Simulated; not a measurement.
Consider the isomerisation: `F[SiH2][CH2][GeH3]` → `[F][GeH2][CH2][SiH3]`.

Calculated with an electronic-structure code (gas phase, PBE0-D4/def2-TZVP geometries, no zero-point term in ΔE). CCSD(T)/CBS is the MP2 limit (def2-TZVPP, def2-QZVPP) plus CCSD(T) − MP2 in def2-TZVPP, frozen cores. DFT in def2-TZVPP. For Ge outer-core shells are correlated without core-valence functions, which leaves a few kJ/mol of doubt a bond. Scalar relativity is left out up to krypton. Each species was taken in one conformer, which may not be the lowest.

`F[SiH2][CH2][GeH3]`:

Cartesian coordinates in Å:
```
F -1.455 -0.437 -2.533
Si -0.459 -0.763 -1.319
C -0.434 0.644 -0.119
Ge 0.753 0.350 1.418
H -0.948 -2.005 -0.669
H 0.887 -0.988 -1.901
H -1.442 0.821 0.266
H -0.106 1.557 -0.625
H 0.693 1.569 2.352
H 2.200 0.154 0.937
H 0.310 -0.902 2.193
```

`[F][GeH2][CH2][SiH3]`:

Cartesian coordinates in Å:
```
F -1.691 1.268 -0.923
Ge -1.182 -0.400 -1.043
C 0.610 -0.474 -0.304
Si 0.842 0.599 1.220
H -2.194 -1.203 -0.211
H -1.259 -0.741 -2.540
H 0.819 -1.517 -0.043
H 1.327 -0.179 -1.074
H 0.831 2.036 0.854
H -0.247 0.333 2.196
H 2.142 0.278 1.868
```

```json
{"level": "B2PLYP", "ΔE (eV)": "0.76"}
{"level": "MP2/def2-TZVPP", "ΔE (eV)": "0.78"}
{"level": "HF/def2-QZVPP", "ΔE (eV)": "0.76"}
{"level": "CCSD/CBS(def2)", "ΔE (eV)": "0.81"}
```

Question: What does CCSD(T)/CBS give? (An estimate is asked.)

Answer: the program gave: +0.80 eV. The listed levels differ from it by -0.04, -0.02, -0.04, 0.01 eV.

Largest T1 diagnostic among the species: 0.011.

From PBE to PBE0 (25 % exact exchange), in def2-TZVPP and without D4, ΔE moves by +0.04 eV.

CCSD(T)/CBS has its own doubt, a few kJ/mol and more with outer-core shells, so smaller differences from it don't rank the levels.

Wall times of runs on species here (11 atoms): PBE0-D4/def2-TZVPP single point (2 runs), 1.9 to 2.7 s each; MP2/def2-QZVPP single point (2 runs), 13 to 21 s each; PBE0-D4/def2-TZVP relaxation (2 runs), 17 to 27 s each; CCSD(T)/def2-TZVPP single point (2 runs), 44 s to 1.8 min each; PBE0-D4/def2-TZVP vibrational analysis, 2.2 min. They ran on 4 threads of Intel Xeon 6975P-C (where recorded). Some hosts were shared, so the times are rough. The program was a development build.
